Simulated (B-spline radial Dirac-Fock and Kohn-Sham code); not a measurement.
# Ionisation cross sections of Ga⁺ by electron impact

System: the Ga⁺ ion in the configuration [Ar] 3d10 4s2.

Calculated with a radial atomic solver, using the relativistic binary-encounter-Bethe (RBEB) model with Dirac-Fock orbital kinetic energies; direct ionisation only. For shells bound by less than 100 eV the term U + B of the denominator is divided by n when n is 3 or more, and by 2 for n = 1, 2 in singly charged ions. Excitation-autoionisation and multiple ionisation are left out; it is a semi-empirical estimate, least reliable for totals near the maximum.

Orbital inputs (open shells are filled statistically over j, and the NIST value is set on the highest orbital of the configuration average):

```
subshell  N   B (eV)             source of B   U (eV)
      1s  2  10455.1           Dirac-Fock −ε  13166.7
      2s  2   1349.9           Dirac-Fock −ε   2565.3
   2p1/2  2   1190.3           Dirac-Fock −ε   2521.5
   2p3/2  4   1162.3           Dirac-Fock −ε   2419.9
      3s  2    187.3           Dirac-Fock −ε    563.9
   3p1/2  2    133.9           Dirac-Fock −ε    507.9
   3p3/2  4    130.1           Dirac-Fock −ε    489.4
   3d3/2  4    40.26           Dirac-Fock −ε    357.5
   3d5/2  6    39.72           Dirac-Fock −ε    352.7
      4s  2    20.52  NIST ionisation energy    48.96
```

Q: What cross sections does the model give, and where is the maximum?

A: On this grid the total peaks at 150 eV with 1.23 × 10⁻¹⁶ cm², about 7.3 times the lowest threshold.

```csv
T (eV),total (b),K shell (b),L shell (b),M shell (b),N shell (b)
30,3.53e+07,–,–,–,3.53e+07
40,5.63e+07,–,–,204000,5.61e+07
50,7.89e+07,–,–,1.28e+07,6.61e+07
70,1.06e+08,–,–,3.36e+07,7.19e+07
100,1.21e+08,–,–,5.11e+07,6.95e+07
150,1.23e+08,–,–,6.23e+07,6.07e+07
200,1.18e+08,–,–,6.54e+07,5.30e+07
300,1.06e+08,–,–,6.36e+07,4.19e+07
500,8.45e+07,–,–,5.47e+07,2.98e+07
1000,5.66e+07,–,–,3.88e+07,1.78e+07
2000,3.51e+07,–,27700,2.49e+07,1.02e+07
3000,2.59e+07,–,46100,1.86e+07,7.32e+06
5000,1.74e+07,–,57100,1.26e+07,4.77e+06
10000,9.95e+06,–,53800,7.24e+06,2.65e+06
15000,7.14e+06,78.0,46700,5.21e+06,1.88e+06
20000,5.65e+06,138,40900,4.13e+06,1.48e+06
30000,4.07e+06,196,33000,2.98e+06,1.06e+06
50000,2.73e+06,223,24400,2.00e+06,705000
100000,1.66e+06,208,16200,1.22e+06,425000
200000,1.10e+06,178,11400,806000,280000
300000,911000,164,9690,670000,232000
1e+06,701000,156,7940,516000,177000
```
